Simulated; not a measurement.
`[AlH2][SiH2][O][AlH][SiH3]` + `[AlH2][S][SiH3]` → `[SiH3][AlH][S][SiH3]` + `[AlH2][O][SiH2][AlH2]`  (formal exchange of groups at the Si–Al bond)

Program: an electronic-structure code. Geometries: PBE0-D4/def2-TZVP. ΔE: electronic, gas phase. CCSD(T)/CBS is the MP2 limit (def2-TZVPP, def2-QZVPP) plus CCSD(T) − MP2 in def2-TZVPP, frozen cores. DFT in def2-TZVPP. Each species was taken in one conformer, which may not be the lowest. Close contacts that the SMILES don't draw, and that count in the energies: H···Al 1.82 Å in `[AlH2][SiH2][O][AlH][SiH3]`.

`[AlH2][SiH2][O][AlH][SiH3]`:

Z-matrix (Å, degrees):
```
Al
Si 1 2.778
Al 1 2.806 2 53.2
Si 1 2.469 2 87.3 3 -59.9
H 1 1.878 2 32.7 3 166.1
H 1 1.582 2 122.7 3 140.6
H 1 1.722 2 78.4 3 33.0
H 2 1.487 1 112.9 3 118.0
H 2 1.490 1 122.6 3 -108.7
O 3 1.731 1 83.2 2 -115.2
H 3 1.576 1 142.4 2 106.6
H 4 1.491 1 113.2 2 175.0
H 4 1.492 1 116.8 2 -59.9
```

`[AlH2][S][SiH3]`:

Cartesian coordinates in Å:
```
Al -0.864 -1.353 0.923
S -1.218 0.736 0.408
Si 0.585 1.102 -0.687
H 0.477 -2.030 0.430
H -1.978 -2.086 1.768
H 0.529 2.515 -1.136
H 0.685 0.212 -1.871
H 1.783 0.903 0.167
```

`[SiH3][AlH][S][SiH3]`:

```xyz
11

Si   -1.173   -0.364    1.432
Al    1.259   -0.472    1.124
S     2.174    0.052   -0.790
Si    0.438    0.572   -1.923
H    -1.906   -0.898    0.250
H    -1.593   -1.148    2.627
H    -1.613    1.046    1.637
H     2.292   -0.902    2.243
H    -0.512    1.372   -1.106
H     0.896    1.383   -3.077
H    -0.262   -0.640   -2.418
```

`[AlH2][O][SiH2][AlH2]`:

Cartesian coordinates in Å:
```
Al -0.626 0.351 2.435
O -0.026 -0.260 0.990
Si 0.568 -0.857 -0.411
Al 0.050 0.607 -2.326
H 0.283 1.354 3.251
H -2.068 -0.104 2.893
H 0.017 -2.230 -0.637
H 2.047 -1.044 -0.280
H 0.536 0.234 -3.795
H -0.781 1.950 -2.119
```

```tsv
level	ΔE (eV)
B97M-V	0.61
BLYP	0.22
```

(1) What does CCSD(T)/CBS give? (Best estimate.)

Largest T1 diagnostic among the species: 0.015.

## Answers

(1) The calculation gave: +0.52 eV. The listed levels differ from it by 0.09, -0.30 eV.

The D4 term adds +0.12 eV with B3LYP and +0.06 eV with PBE0; it sums over pairs of atoms, weighted by their polarisabilities, and B3LYP, whose exchange is more repulsive, gets the larger term. At CCSD(T), def2-SVP lies −0.18 eV from the extrapolated value and def2-TZVPP −0.03 eV.

B3LYP here is the variant with VWN-RPA as its local correlation; programs differ in this.

CCSD(T)/CBS has its own doubt, a few kJ/mol and more with outer-core shells, so smaller differences from it don't rank the levels.

Wall-clock times of runs on species here (8 to 13 atoms): CCSD(T)/def2-SVP single point (4 runs), 1.2 to 7 s each; PBE0-D4/def2-TZVPP single point (4 runs), 2.4 to 7 s each; B97M-V/def2-TZVPP single point (4 runs), 6.5 to 17 s each; PBE0-D4/def2-TZVP relaxation (4 runs), 32 to 71 s each; PBE0-D4/def2-TZVP vibrational analysis (4 runs), 71 s to 5 min each; CCSD(T)/def2-TZVPP single point (4 runs), 20 s to 15 min each. They ran on 2 to 4 threads of Arm Neoverse V2 or Intel Xeon at 2.8 GHz (where recorded). Some hosts were shared with other jobs. The program was a development build.
